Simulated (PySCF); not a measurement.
A mixed set of molecules.

All values: CAM-B3LYP/def2-SVPD (PySCF) at GFN2-xTB geometries, gas phase, one conformer each. Core orbitals are frozen in the response; Δα² is half the sum of the squared differences of the principal polarisabilities.

Task: Rank by polarisability anisotropy Δα, highest first.
A. `[N:1]#[C:2][SiH2:3][SiH2:4][SiH2:5][SiH2:6][PH2:7]` with C2–Si3–Si4–Si5 -1°, Si3–Si4–Si5–Si6 53°, Si4–Si5–Si6–P7 10°, Si5–Si6–P7–H 88° and 180°
B. `[CH3:1][CH2:2][SiH2:3][SiH2:4][SiH2:5][SiH3:6]` with C1–C2–Si3–Si4 61°, C2–Si3–Si4–Si5 -139°, Si3–Si4–Si5–Si6 101°
C. `[CH3:1][CH2:2][SiH2:3][SiH:4]([SiH3:5])[SiH3:6]` with C1–C2–Si3–Si4 71°, C2–Si3–Si4–Si5 -162°
D. `[CH3:1][C@@H:2]1[O:3][CH2:4][C@H:5]([F:6])[O:7]1` with C1–C2–O3–C4 -90°, C2–O3–C4–C5 -19°, O3–C4–C5–F6 117°, C4–C5–O7–C2 22°
E. `[CH3:1][C@@H:2]1[O:3][CH2:4][C@@H:5]([F:6])[O:7]1` with C1–C2–O3–C4 -154°, C2–O3–C4–C5 20°, O3–C4–C5–F6 -117°, C4–C5–O7–C2 -22°
F. `[CH3:1][O:2][C@@H:3]1[CH2:4][C@@H:5]([F:6])[O:7]1` with C1–O2–C3–C4 173°

Result: B (7.00 Å³), C (6.29 Å³), A (4.65 Å³), F (2.38 Å³), E (2.00 Å³), D (1.48 Å³).

Task: Rank by dipole moment, highest first.
A. `[CH3:1][C@@H:2]1[O:3][CH2:4][C@@H:5]([F:6])[O:7]1` with C1–C2–O3–C4 -154°, C2–O3–C4–C5 20°, O3–C4–C5–F6 -117°, C4–C5–O7–C2 -22°
B. `[N:1]#[C:2][SiH2:3][SiH2:4][SiH2:5][SiH2:6][PH2:7]` with C2–Si3–Si4–Si5 -1°, Si3–Si4–Si5–Si6 53°, Si4–Si5–Si6–P7 10°, Si5–Si6–P7–H 88° and 180°
C. `[CH3:1][CH2:2][SiH2:3][SiH2:4][SiH2:5][SiH3:6]` with C1–C2–Si3–Si4 61°, C2–Si3–Si4–Si5 -139°, Si3–Si4–Si5–Si6 101°
D. `[CH3:1][O:2][C@@H:3]([CH:4]=[O:5])[CH2:6][F:7]` with C1–O2–C3–C4 165°, O2–C3–C4–O5 161°, O2–C3–C6–F7 87°

Result: B (3.05 D), D (2.18 D), A (1.17 D), C (0.78 D).

All values together:

| SMILES | formula | μ (D) | HOMO (eV) | LUMO (eV) | α (Å³) | Δα (Å³) | electrons | α per electron (Å³) |
| --- | --- | --- | --- | --- | --- | --- | --- | --- |
| CC[SiH2][SiH]([SiH3])[SiH3] | C2H14Si4 | 0.89 | -9.15 | 0.50 | 21.27 | 6.29 | 82 | 0.259 |
| CO[C@@H]1C[C@@H](F)O1 | C4H7FO2 | 2.06 | -9.75 | 1.39 | 8.31 | 2.38 | 56 | 0.148 |
| CO[C@@H](C=O)CF | C4H7FO2 | 2.18 | -9.38 | -0.14 | 8.45 | 2.52 | 56 | 0.151 |
| CC[Si@H]([SiH3])[SiH2][SiH3] | C2H14Si4 | 0.82 | -9.18 | 0.46 | 21.13 | 4.44 | 82 | 0.258 |
| C[C@@H]1OC[C@H](F)O1 | C4H7FO2 | 0.90 | -9.43 | 1.26 | 8.05 | 1.48 | 56 | 0.144 |
| N#C[SiH2][SiH2][SiH2][SiH2]P | CH10NPSi4 | 3.05 | -8.74 | -0.05 | 22.63 | 4.65 | 94 | 0.241 |
| C[C@@H]1OC[C@@H](F)O1 | C4H7FO2 | 1.17 | -9.56 | 1.34 | 8.20 | 2.00 | 56 | 0.146 |
| CC[SiH2][SiH2][SiH2][SiH3] | C2H14Si4 | 0.78 | -9.13 | 0.32 | 21.31 | 7.00 | 82 | 0.260 |

Conformers: `[CH3:1][CH2:2][SiH2:3][SiH:4]([SiH3:5])[SiH3:6]` with C1–C2–Si3–Si4 71°, C2–Si3–Si4–Si5 -162°; `[CH3:1][O:2][C@@H:3]1[CH2:4][C@@H:5]([F:6])[O:7]1` with C1–O2–C3–C4 173°; `[CH3:1][O:2][C@@H:3]([CH:4]=[O:5])[CH2:6][F:7]` with C1–O2–C3–C4 165°, O2–C3–C4–O5 161°, O2–C3–C6–F7 87°; `[CH3:1][CH2:2][Si@H:3]([SiH3:4])[SiH2:5][SiH3:6]` with C1–C2–Si3–Si4 180°, C2–Si3–Si5–Si6 45°; `[CH3:1][C@@H:2]1[O:3][CH2:4][C@H:5]([F:6])[O:7]1` with C1–C2–O3–C4 -90°, C2–O3–C4–C5 -19°, O3–C4–C5–F6 117°, C4–C5–O7–C2 22°; `[N:1]#[C:2][SiH2:3][SiH2:4][SiH2:5][SiH2:6][PH2:7]` with C2–Si3–Si4–Si5 -1°, Si3–Si4–Si5–Si6 53°, Si4–Si5–Si6–P7 10°, Si5–Si6–P7–H 88° and 180°; `[CH3:1][C@@H:2]1[O:3][CH2:4][C@@H:5]([F:6])[O:7]1` with C1–C2–O3–C4 -154°, C2–O3–C4–C5 20°, O3–C4–C5–F6 -117°, C4–C5–O7–C2 -22°; `[CH3:1][CH2:2][SiH2:3][SiH2:4][SiH2:5][SiH3:6]` with C1–C2–Si3–Si4 61°, C2–Si3–Si4–Si5 -139°, Si3–Si4–Si5–Si6 101°.

Task: How closely does the mean polarisability follow the number of electrons in this set?

Result: The correlation coefficient is 0.98; α per electron runs from 0.144 to 0.260 Å³.

Cost: 8 timed runs behind this (TDDFT CAM-B3LYP/def2-SVPD; inputs of 14 to 20 atoms) took 47 s to 2.4 min of wall time each (median 85 s), on one thread of various Arm Neoverse processors. The hosts were shared with other jobs.
